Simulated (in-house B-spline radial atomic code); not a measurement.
A run on V- that did not converge. Method: scalar-relativistic (X2C) PBE0, spin-polarised, spherical fractional occupations, Fermi nucleus of rms radius 3.6002 fm; computed with a B-spline radial code for spherical atoms.

Command:
```bash
python run_scf.py task.json out
```
Settings (nuclear radius in fm, mass in u):
```
Z                23
configuration    [Ar] 3d4 4s2
hamiltonian      x2c
method           pbe0
spin_polarised   True
nucleus          fermi
rms_radius       3.6002
atomic_mass      50.94396
speed_of_light   137.035999084
```

First and last ten iterations of the last attempt (damped for 15 steps, keeping 80 % of the old Fock matrix, then DIIS):
```
 iter        energy (Eh)    residual
    1        -943.338221    3.02e-01
    2        -943.693286    3.46e-01
    3        -946.151762    2.36e-01
    4        -947.543759    1.48e-01
    5        -948.290001    8.52e-02
    6        -948.665259    5.42e-02
    7        -948.839934    3.80e-02
    8        -948.914045    2.51e-02
    9        -948.942792    1.63e-02
   10        -945.393043    1.29e-01
  111        -948.965637    2.42e-05
  112        -948.965636    2.29e-05
  113        -948.965637    1.44e-05
  114        -948.965636    1.80e-05
  115        -948.965634    2.12e-05
  116        -948.965634    1.67e-05
  117        -948.965633    2.02e-05
  118        -948.965632    4.28e-05
  119        -948.965634    2.52e-05
  120        -948.965634    1.69e-05
 not converged after 120 iterations
```

The smallest residual met was 1.4e-05; the threshold is about 2e-07. Over the last five steps the energy moves by less than 5e-06 hartree, but the orbitals didn't meet the threshold.Radii and densities under X2C are those of the two-component orbitals, without the picture-change correction, which makes inner s shells of heavy atoms about 5 % too small.

Timing: the calculation behind this lasted 4.1 s of wall time on one thread (processor not recorded).
